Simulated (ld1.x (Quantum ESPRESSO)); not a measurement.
**Nd RRKJ: all-electron and pseudo phase curves**

ld1.x (Quantum ESPRESSO) 7.5 input, shortened:

```
&input
   title='Nd', zed=60., rel=2, dft='PBE', iswitch=3,
   config='[Xe] 4f4 5d0 6s2 6p0', rel_dist='average'
 /
 &inputp
   pseudotype=2, tm=.false., lloc=0,
   nlcc=.true., rcore=0.70
 /
4
5P  2  1   6.00   0.00  2.60  2.60  0.0
5D  3  2   0.00   0.00  3.90  3.90  0.0
4F  4  3   4.00   0.00  1.15  1.15  0.0
5S  1  0   2.00   0.00  2.10  2.10  0.0
 &test
   configts(1)='4f4 5s2 5p6 5d0 6s2 6p0'
 /
```

Open shells are filled in proportion to 2j + 1 (rel_dist='average').

Occupied shells without a wave of their own: 6s. They enter only through the test configuration that unscreens the potential, and ld1.x also counts them in the model core charge.

The phase is arctan(r·u′/u) with u = r·R(r), unwrapped; energies in Ry, scanned from -5 to 5 Ry. A pole is an energy at which the radial function vanishes at the test radius. The pseudo phase is shifted by a multiple of π to meet the all-electron one at the reference energy, and phase errors are pseudo minus all-electron; the curves can meet again beyond the range given. Levels narrower than the energy grid can be missing from the lists of poles.

```tsv
channel	radius (bohr)	reference energy (Ry)	poles, all-electron	poles, pseudo	unbroken range about the reference energy with phases within 0.05 rad	phase error 1 Ry above the reference energy (rad)
s	4.26	-2.97	0.48, 3.85	0.32, 3.00	below -0.6	-0.000
p1/2	4.26	-1.78	-1.76, 1.03, 4.55	-1.76, -0.55, 1.46	below -0.8	-0.047
p3/2	4.26	-1.56	-1.54, 1.16, 4.77	-1.54, 1.11, 4.53	below 0.0	-0.002
d3/2	4.26	-0.15	0.06, 2.36	0.06, 2.63	below 0.7	+0.123
d5/2	4.26	-0.14	0.08, 2.39	0.09, 2.65	below 0.7	+0.106
f5/2	4.26	-0.15	-0.13, 1.65, 4.34	-0.13, 1.64, 4.46	below 2.7	-0.015
f7/2	4.26	-0.12	-0.10, 1.66, 4.35	-0.10, 1.65, 4.47	below 2.7	-0.014
```

A Bessel basis up to 400 Ry misses an occupied level by 0.27 Ry, so cutoffs and ghosts were not judged. The potential misses its own reference levels by up to 0.4 eV. ld1.x takes every shell without a wave as core, so the model core holds the 6s electrons as well and exchange and correlation see them twice. This cancels in the reference configuration, but the file is broken for other ones, and its errors say nothing about a proper core correction.

Phases in the f5/2 channel:

```json
{"E (Ry)": "-5.00", "all-electron": "1.469", "pseudo": "1.469"}
{"E (Ry)": "-4.74", "all-electron": "1.466", "pseudo": "1.466"}
{"E (Ry)": "-4.48", "all-electron": "1.463", "pseudo": "1.463"}
{"E (Ry)": "-4.22", "all-electron": "1.460", "pseudo": "1.460"}
{"E (Ry)": "-3.96", "all-electron": "1.457", "pseudo": "1.457"}
{"E (Ry)": "-3.70", "all-electron": "1.453", "pseudo": "1.453"}
{"E (Ry)": "-3.44", "all-electron": "1.449", "pseudo": "1.449"}
{"E (Ry)": "-3.18", "all-electron": "1.445", "pseudo": "1.445"}
{"E (Ry)": "-2.92", "all-electron": "1.440", "pseudo": "1.440"}
{"E (Ry)": "-2.66", "all-electron": "1.434", "pseudo": "1.434"}
{"E (Ry)": "-2.40", "all-electron": "1.428", "pseudo": "1.428"}
{"E (Ry)": "-2.14", "all-electron": "1.421", "pseudo": "1.421"}
{"E (Ry)": "-1.88", "all-electron": "1.412", "pseudo": "1.412"}
{"E (Ry)": "-1.62", "all-electron": "1.402", "pseudo": "1.402"}
{"E (Ry)": "-1.36", "all-electron": "1.389", "pseudo": "1.389"}
{"E (Ry)": "-1.10", "all-electron": "1.374", "pseudo": "1.374"}
{"E (Ry)": "-0.84", "all-electron": "1.353", "pseudo": "1.353"}
{"E (Ry)": "-0.58", "all-electron": "1.324", "pseudo": "1.324"}
{"E (Ry)": "-0.32", "all-electron": "1.271", "pseudo": "1.271"}
{"E (Ry)": "-0.06", "all-electron": "-1.849", "pseudo": "-1.849"}
{"E (Ry)": "0.20", "all-electron": "-1.991", "pseudo": "-1.992"}
{"E (Ry)": "0.46", "all-electron": "-2.253", "pseudo": "-2.257"}
{"E (Ry)": "0.72", "all-electron": "-3.191", "pseudo": "-3.210"}
{"E (Ry)": "0.98", "all-electron": "-4.241", "pseudo": "-4.250"}
{"E (Ry)": "1.24", "all-electron": "-4.538", "pseudo": "-4.542"}
{"E (Ry)": "1.50", "all-electron": "-4.663", "pseudo": "-4.666"}
{"E (Ry)": "1.76", "all-electron": "-4.743", "pseudo": "-4.745"}
{"E (Ry)": "2.02", "all-electron": "-4.816", "pseudo": "-4.818"}
{"E (Ry)": "2.28", "all-electron": "-4.913", "pseudo": "-4.913"}
{"E (Ry)": "2.54", "all-electron": "-5.119", "pseudo": "-5.112"}
{"E (Ry)": "2.80", "all-electron": "-6.089", "pseudo": "-5.986"}
{"E (Ry)": "3.06", "all-electron": "-7.387", "pseudo": "-7.341"}
{"E (Ry)": "3.32", "all-electron": "-7.642", "pseudo": "-7.622"}
{"E (Ry)": "3.58", "all-electron": "-7.737", "pseudo": "-7.723"}
{"E (Ry)": "3.84", "all-electron": "-7.790", "pseudo": "-7.778"}
{"E (Ry)": "4.10", "all-electron": "-7.827", "pseudo": "-7.815"}
{"E (Ry)": "4.36", "all-electron": "-7.856", "pseudo": "-7.844"}
{"E (Ry)": "4.62", "all-electron": "-7.884", "pseudo": "-7.870"}
{"E (Ry)": "4.88", "all-electron": "-7.913", "pseudo": "-7.894"}
```

The calculation behind this took 3.4 s on one thread (processor not recorded).
